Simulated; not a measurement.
Correlation energies from several functionals, in hartree. Species: C2+ [He] 2s2; Si2+ [Ne] 3s2; Yb+ [Xe] 4f14 6s1; Yb2+ [Xe] 4f14. Method: non-relativistic Kohn-Sham, LDA (Slater exchange, Perdew-Wang correlation), spin-polarised, spherical densities, point nucleus; computed with a radial shooting solver on a logarithmic mesh with Libxc functionals. Every spin shell is full or empty, so the densities are truly spherical. Functionals are evaluated on that one density, not self-consistently.

PW92: C2+ -0.27352; Si2+ -0.96731; Yb+ -7.0709; Yb2+ -7.0467
Wigner: C2+ -0.19944; Si2+ -0.62340; Yb+ -3.7069; Yb2+ -3.6933
PBEsol: C2+ -0.11792; Si2+ -0.51313; Yb+ -4.6072; Yb2+ -4.5939
P86: C2+ -0.10753; Si2+ -0.49407; Yb+ -4.6202; Yb2+ -4.6053
PW91: C2+ -0.10847; Si2+ -0.47919; Yb+ -4.4106; Yb2+ -4.4003
TPSS: C2+ -0.097478; Si2+ -0.43710; Yb+ -4.1014; Yb2+ -4.0934
SCAN: C2+ -0.096213; Si2+ -0.43794; Yb+ -4.1697; Yb2+ -4.1509
r2SCAN: C2+ -0.096497; Si2+ -0.44173; Yb+ -4.1877; Yb2+ -4.1678
B95: C2+ -0.11615; Si2+ -0.51690; Yb+ -5.0919; Yb2+ -5.0830
Tao-Mo: C2+ -0.074266; Si2+ -0.39274; Yb+ -4.0059; Yb2+ -3.9975

Time and hardware: 4 timed runs behind this took 0.09 to 0.33 s of wall time each, on one thread (processor not recorded).
